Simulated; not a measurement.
`CC[O][Al]([F])[F]` + `N=C=O` → `O=C=[N][Al]([F])[F]` + ethanol  (ligand exchange at the Al–O bond)

Gas-phase electronic energies from the program, PBE0-D4/def2-TZVP geometries. CCSD(T)/CBS is the MP2 limit (def2-TZVPP, def2-QZVPP) plus CCSD(T) − MP2 in def2-TZVPP, frozen cores. This one scheme is used for every species. DFT in def2-TZVPP. B3LYP here is the variant with VWN-RPA as its local correlation; programs differ in this. HSE06 is defined as in plane-wave codes. Each species was taken in one conformer, which may not be the lowest.

```json
{"level": "PBE0-D4", "ΔE (kJ/mol)": "-8.8", "difference from CCSD(T)/CBS": "-1.5"}
{"level": "r2SCANh-D4", "ΔE (kJ/mol)": "-6.8", "difference from CCSD(T)/CBS": "0.5"}
{"level": "r2SCAN0-D4", "ΔE (kJ/mol)": "-9.1", "difference from CCSD(T)/CBS": "-1.8"}
{"level": "HSE06-D4", "ΔE (kJ/mol)": "-9.0", "difference from CCSD(T)/CBS": "-1.7"}
{"level": "ωB97M-V", "ΔE (kJ/mol)": "-6.8", "difference from CCSD(T)/CBS": "0.5"}
{"level": "r2SCAN", "ΔE (kJ/mol)": "-5.8", "difference from CCSD(T)/CBS": "1.5"}
{"level": "B3LYP", "ΔE (kJ/mol)": "-7.8", "difference from CCSD(T)/CBS": "-0.5"}
{"level": "BHLYP", "ΔE (kJ/mol)": "-12.1", "difference from CCSD(T)/CBS": "-4.8"}
{"level": "LC-ωPBE", "ΔE (kJ/mol)": "-9.2", "difference from CCSD(T)/CBS": "-1.9"}
{"level": "RPA@PBE/def2-TZVPP", "ΔE (kJ/mol)": "-5.9", "difference from CCSD(T)/CBS": "1.4"}
{"level": "HF/def2-TZVPP", "ΔE (kJ/mol)": "-20.3", "difference from CCSD(T)/CBS": "-13.0"}
{"level": "MP2/def2-TZVPP", "ΔE (kJ/mol)": "-8.4", "difference from CCSD(T)/CBS": "-1.1"}
{"level": "CCSD/def2-TZVPP", "ΔE (kJ/mol)": "-10.3", "difference from CCSD(T)/CBS": "-3.0"}
{"level": "MP2/def2-QZVPP", "ΔE (kJ/mol)": "-7.6", "difference from CCSD(T)/CBS": "-0.3"}
{"level": "HF/CBS(def2)", "ΔE (kJ/mol)": "-19.5", "difference from CCSD(T)/CBS": "-12.2"}
{"level": "MP2/CBS(def2)", "ΔE (kJ/mol)": "-7.4", "difference from CCSD(T)/CBS": "-0.1"}
{"level": "CCSD(T)/CBS", "ΔE (kJ/mol)": "-7.3", "difference from CCSD(T)/CBS": "0"}
```

**Question.** What do rigid-rotor, harmonic-oscillator terms from PBE0-D4/def2-TZVP frequencies (298.15 K, 1 bar) make of the CCSD(T)/CBS value? (Best estimate.)

**Answer.** The program gave: ΔZPE = +4.7 kJ/mol, ΔH = -3.4 kJ/mol, ΔS = -1 J/(mol·K), ΔG = -3.2 kJ/mol. Modes under 50 cm⁻¹ make the entropy rough.

Largest T1 diagnostic among the species: 0.018.

Leaving LDA and LC-ωPBE aside and taking each functional with its dispersion term where it has one, the values, not all of them listed here, spread over 10.9 kJ/mol, from PBE-QIDH to BLYP-D4. LDA lies +5.1 kJ/mol from PBE without D4. In def2-TZVPP, CCSD(T) changes the Hartree–Fock value by +12.1 kJ/mol (the triples alone add +2.0 kJ/mol) and MP2 changes it by +11.9 kJ/mol. From PBE to PBE0 (25 % exact exchange), in def2-TZVPP and without D4, ΔE moves by −4.9 kJ/mol.

CCSD(T)/CBS has its own doubt, a few kJ/mol and more with outer-core shells, so smaller differences from it don't rank the levels.

Wall times of runs on species here (4 to 11 atoms): BLYP-D4/def2-TZVPP single point (4 runs), 0.95 to 2.3 s each on 2 to 4 threads; LC-wPBE/def2-TZVPP single point (2 runs), 2.3 to 3.5 s each on 2 to 4 threads; r2SCANh-D4/def2-TZVPP single point (4 runs), 2.2 to 4.9 s each on 2 to 4 threads; MP2/def2-QZVPP single point (2 runs), 15 to 19 s each on 2 to 4 threads; CCSD(T)/def2-QZVPP single point (2 runs), 13 to 28 s each on 2 threads, plus one NVIDIA H100 GPU for one of the runs; PBE0-D4/def2-TZVP vibrational analysis (4 runs), 16 s to 2.5 min each on 2 to 4 threads. The processor was Arm Neoverse V2 (where recorded). Some hosts and some GPUs were shared, and the program was a development build.
